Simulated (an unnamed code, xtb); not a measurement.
One start relaxed at several levels (xtb for GFN2-xTB, else the unnamed code in def2-TZVP; the unnamed code runs restricted): Cl2H6Si3 (intended: SMILES [SiH3][Si]([SiH3])(Cl)Cl), H7 moved onto Si2.

```xyz
11

Si    -1.0114     1.3048    -1.3355
Si     0.4777    -0.2709    -0.8060
Si     0.2192    -0.8317     1.3385
Cl     2.4133     0.4670    -1.1073
Cl     0.1717    -1.9550    -2.0109
H     -2.3683     0.7823    -1.1176
H      0.4059     0.8795     0.1062
H     -0.7943     2.4830    -0.4832
H      1.1983    -1.8698     1.6923
H     -1.1431    -1.3449     1.5446
H      0.4310     0.3558     2.1791
```
Charge 0, spin multiplicity 1.

Bonds are judged by distance (1.2 times the sum of covalent radii, 1.32 for bridging hydrogen, 1.5 where pieces are held stiffly; atoms across a flat four-ring of two O, N, S or halogen bridges, and doubly bridged s-block atoms, are not joined).

```csv
level,first stationary point,lowering from it (kcal/mol),final structure,point group,Cl–Si bonds (Å),Si–Si bonds (Å),Si–H bonds (Å),lowest mode (cm⁻¹),"rough cost (core-s, shared machine)"
GFN2-xTB,very flat minimum (lowest mode 19 cm⁻¹; its symmetry is not resolved),0.0,"complex of Cl2H4Si2 + H2Si (closest contact Si···H 2.8 Å), [SiH2].[SiH3][SiH](Cl)Cl",C1,2.024 to 2.028,2.325,1.459 to 1.491,19,-
PBE,minimum,0.0,intended structure (H7 back on Si1),C2v,2.084,2.353,1.494 to 1.496,79,500
PBE0,minimum,0.0,intended structure (H7 back on Si1),C2v,2.066,2.343,1.485 to 1.487,82,1000
```

GFN2-xTB: Another start of this set ends 39.8 kcal/mol lower at this level (the intended structure, SMILES [SiH3][Si]([SiH3])(Cl)Cl).
GFN2-xTB: Distances between the pieces and their soft modes are only loosely converged.
